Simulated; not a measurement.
`CC(C)[SiH]` + CH₃SH → `CS[SiH]` + propane at 298.15 K and 1 bar (ligand exchange at the Si–C bond).

Calculated with an electronic-structure code (gas phase, PBE0-D4/def2-TZVP geometries, no zero-point term in ΔE). CBS: MP2 limit from def2 TZ/QZ plus the TZ coupled-cluster correction, frozen cores. This one scheme is used for every species.

```csv
species,CCSD(T)/CBS energy (Eh),H − E (kJ/mol),S (J/(mol·K))
`CC(C)[SiH]`,-407.98328,280.1,308.3
CH₃SH,-438.22835,133.0,253.2
`CS[SiH]`,-727.28803,137.5,296.4
`CCC`,-118.98051,285.9,268.4
```

H − E and S are ideal-gas, rigid-rotor, harmonic terms from PBE0-D4/def2-TZVP, for one conformer and one mirror image of each species. 1 Eh = 2625.50 kJ/mol, R = 8.31446 J/(mol·K).

**Question.** By hand: ΔE, ΔH, ΔS and ΔG.

**Answer.** ΔE = (-727.28803) + (-118.98051) − (-407.98328) − (-438.22835) = -0.05691 Eh = -149.4 kJ/mol. Δ(H − E) = 137.5 + 285.9 − 280.1 − 133.0 = 10.3, so ΔH = -139.1 kJ/mol. ΔS = 296.4 + 268.4 − 308.3 − 253.2 = 3.3 J/(mol·K). ΔG = -139.1 − 298.15 × (3.3)/1000 = -140.1 kJ/mol.

**Question.** By hand: the equilibrium constant, and the temperature at which ΔG would vanish if ΔH and ΔS stayed fixed.

**Answer.** log₁₀ K = −ΔG/(RT ln 10) = 24.5. ΔH and −TΔS have one sign here, so there is no such temperature. One of them is within its doubt of zero, so this could turn.

The number of gas molecules stays the same, so ΔS is small and ΔH decides. A doubt of 5 kJ/mol in ΔE shifts log₁₀ K by 0.9 here. Other conformers and mirror images would add mixing entropy, several J/(mol·K) or more a flexible species. These are equilibria of isolated gas molecules and say nothing of rates. Largest T1 diagnostic: 0.016 (customary marks: 0.02 for closed shells, 0.045 for open ones).

Wall times of runs on species here (6 to 12 atoms): PBE0-D4/def2-TZVP relaxation (4 runs), 2.7 to 36 s each; PBE0-D4/def2-TZVP vibrational analysis (4 runs), 7.5 s to 3.9 min each. They ran on 2 to 4 threads of Arm Neoverse V1 or Intel Xeon 6975P-C (where recorded). Some hosts were shared, so the times are rough. The program was a development build.
